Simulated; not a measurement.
A set of 12 reactions (isomerisation), with CCSD(T)/CBS values in kJ/mol:

```json
{"reaction": "`OCN[SiH2]F` → `NC(F)[SiH2]O`", "ΔE": "127.7"}
{"reaction": "`F[C@H]1B[C@@H]1F` → `FB1CC1F`", "ΔE": "-237.1"}
{"reaction": "`CB1[SiH2][SiH2]1` → `[SiH3]C1B[SiH2]1`", "ΔE": "-6.7"}
{"reaction": "`CNC=[Se]` → `CC(=N)[SeH]`", "ΔE": "11.6"}
{"reaction": "`COC=C=N` → `NC1CC1=O`", "ΔE": "-31.4"}
{"reaction": "`OB([SiH3])CI` → `CB[SiH](O)I`", "ΔE": "-82.0"}
{"reaction": "`COC(=O)C1CC1` → `C=CCOC(C)=O`", "ΔE": "-24.4"}
{"reaction": "`CO[Si]OC` → `O=CC[SiH2]O`", "ΔE": "-26.9"}
{"reaction": "`C=C=C([SiH3])[SiH3]` → `C#CC([SiH3])[SiH3]`", "ΔE": "24.6"}
{"reaction": "`C=C=CO` → `C#CCO`", "ΔE": "11.6"}
{"reaction": "`O=COCS` → `O=CC(O)S`", "ΔE": "28.2"}
{"reaction": "`OC1=CC1` → `CC1=CO1`", "ΔE": "101.3"}
```

Computed with an electronic-structure code on PBE0-D4/def2-TZVP structures; ΔE is electronic, products minus reactants. CBS: MP2 limit from def2 TZ/QZ plus the TZ coupled-cluster correction, frozen cores. This one scheme is used for every species. Functionals use def2-TZVPP. B3LYP here is the variant with VWN-RPA as its local correlation; programs differ in this. def2 core potentials past Kr. For I, Se outer-core shells are correlated without core-valence functions, which leaves a few kJ/mol of doubt a bond. Scalar relativity is left out up to krypton. One conformer a species, not always the lowest.

Question: Give the mean, mean absolute and largest difference (level minus CCSD(T)/CBS, kJ/mol) for: PBE0-D4, B3LYP-D4, ωB97X-V, PBE, r2SCAN, PBE0, B3LYP, MP2/def2-TZVPP, SCS-MP2/def2-TZVPP, CCSD(T)/def2-TZVPP, HF/def2-QZVPP, MP2/def2-QZVPP, MP2/CBS(def2), CCSD/CBS(def2). (An estimate is asked.)

Answer: The calculation gave: 
```csv
level,mean,mean absolute,largest
PBE0-D4,5.7,9.8,18.9
B3LYP-D4,4.9,8.3,17.8
ωB97X-V,2.1,7.4,16.1
PBE,6.6,11.2,28.6
r2SCAN,2.9,9.3,22.0
PBE0,6.0,10.1,18.8
B3LYP,5.6,9.5,19.2
MP2/def2-TZVPP,-0.5,8.0,23.6
SCS-MP2/def2-TZVPP,-0.1,6.2,17.4
CCSD(T)/def2-TZVPP,1.0,2.3,7.7
HF/def2-QZVPP,-0.3,10.8,-34.3
MP2/def2-QZVPP,-1.0,8.9,24.6
MP2/CBS(def2),-1.5,9.6,25.8
CCSD/CBS(def2),0.2,3.0,13.0
```

The largest T1 diagnostic in the set is 0.029, for `CC1=CO1` (customary mark 0.02).

CCSD(T)/CBS is a level of theory with its own doubt, and the functionals carry their triple-zeta basis error, so these figures describe this set and don't rank the functionals.

Wall-clock times of runs on species here (8 to 15 atoms): PBE0-D4/def2-TZVPP single point (24 runs), 1.2 to 6 s each on 2 to 4 threads, plus one NVIDIA H100 GPU for 2 of the runs; CCSD(T)/def2-QZVPP single point, 6 s on one NVIDIA H100 GPU, with 2 threads; PBE0-D4/def2-TZVP relaxation (24 runs), 11 to 76 s each on 2 to 4 threads, plus one NVIDIA H100 GPU for 2 of the runs; PBE0-D4/def2-TZVP vibrational analysis (17 runs), 42 s to 4.8 min each on 2 to 4 threads, plus one NVIDIA H100 GPU for one of the runs. They ran on various AMD EPYC, Arm Neoverse and Intel Xeon processors (where recorded). Some hosts and some GPUs were shared with other jobs. The program was a development build.
